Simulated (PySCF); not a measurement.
# A computed series M(CH3)3

Computed with PySCF 2.14.0, TPSS, def2-SVP on the ligands, density fitting, scalar-relativistic core potentials, no spin-orbit coupling, vacuum. Each member is relaxed from one template within its symmetry. Distances are means of the shortest metal–ligand contacts, charges and spins Mulliken's; removal energies are rigid, with the ligand's formal charge and no counterpoise, so too large; for an anion taken off a cation in vacuum most of it is the attraction of opposite charges, and multiply charged cations can part far more cheaply with an electron moved from ligand to metal. lcecp potentials hold a fixed number of 4f electrons in the core, out of states, spins and gaps.

```json
{"metal": "Eu", "basis on the metal": "lcecp-1-SVP with ECP52", "point group": "C3", "M–CH3 (Å)": "2.419", "charge on M (e)": "1.04", "dipole (D)": "4.54", "removal of one CH3 (eV)": "9.25", "unstable modes (below −25 cm⁻¹)": "not given"}
{"metal": "Lu", "basis on the metal": "lcecp-1-SVP with ECP60", "point group": "C3", "M–CH3 (Å)": "2.337", "charge on M (e)": "1.00", "dipole (D)": "3.67", "removal of one CH3 (eV)": "9.62", "unstable modes (below −25 cm⁻¹)": "not given"}
```

Task: What does the calculation give for Gd, lcecp-1-SVP with ECP53?

Result: point group: C3, M–CH3 (Å): 2.407, charge on M (e): 1.06, dipole (D): 4.38, removal of one CH3 (eV): 9.30, unstable modes (below −25 cm⁻¹): not given.
```xyz
13

Gd    0.0000    0.0000    0.8321
C     2.2407    0.0005   -0.0463
H     2.3393    0.7158   -0.8921
H     3.0180    0.2951    0.6954
H     2.5428   -0.9955   -0.4380
C    -1.1208    1.9402   -0.0463
H    -1.7896    1.6680   -0.8921
H    -1.7646    2.4661    0.6954
H    -0.4092    2.6999   -0.4380
C    -1.1199   -1.9407   -0.0463
H    -0.5497   -2.3838   -0.8921
H    -1.2534   -2.7612    0.6954
H    -2.1335   -1.7043   -0.4380
```

From Eu to Lu the M–CH3 distance shrinks by 0.08 Å, the lanthanide contraction, and the energy to remove one CH3 rises by 0.37 eV.

Moved off a saddle point of the template and relaxed again: Eu, Gd, Lu. One start shape was tried for each, so a minimum needn't be the lowest isomer.

Run times: 9 timed runs behind this (inputs of 13 atoms) took 3 s to 4 min of wall time each (median 56 s), on 2 threads of Arm Neoverse N1 or Intel Xeon 6975P-C (Granite Rapids). The hosts were shared with other jobs.
